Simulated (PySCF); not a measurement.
Here is a job for PySCF.
```python
from pyscf import gto, scf, solvent

mol = gto.M(
    atom='''
B    -0.94337413    1.05204105   -0.24627441
O    -1.34210952   -0.24615829   -0.05448432
B    -0.54898062   -1.26173336    0.17482172
O     0.86559862   -0.96530661    0.22597057
B     1.33082186    0.38983210    0.02928340
O     0.40619769    1.28987746   -0.18984200
H    -1.70820227    1.90496947   -0.44593814
H    -0.89957058   -2.36156285    0.33638859
H     1.50225201   -1.67529588    0.39217339
H     2.47569089    0.60388981    0.07506864
''',
    basis='6-31g',
    charge=1,
    verbose=4,
)

mf = scf.RHF(mol)
mf = mf.PCM()
mf.with_solvent.method = 'IEF-PCM'
mf.with_solvent.eps = 1.8819
mf.with_solvent.vdw_scale = 1.4
mf.kernel()
```

### Question
What is the computed Mulliken (on the basis functions themselves) charges in atom order (HF/6-31G, IEF-PCM(n-hexane) run with PySCF)?

### Answer
B1 0.85, O2 -0.74, B3 0.87, O4 -0.92, B5 0.87, O6 -0.74, H7 0.05, H8 0.09, H9 0.58, H10 0.09

### Question
What is the computed number of basis functions (HF/6-31G, IEF-PCM(n-hexane))?

### Answer
62

### Question
Give the total energy at the level HF/6-31G, IEF-PCM(n-hexane).

### Answer
-300.8756 Eh

### Question
Give the HOMO-LUMO gap at the level HF/6-31G, IEF-PCM(n-hexane).

### Answer
16.98 eV
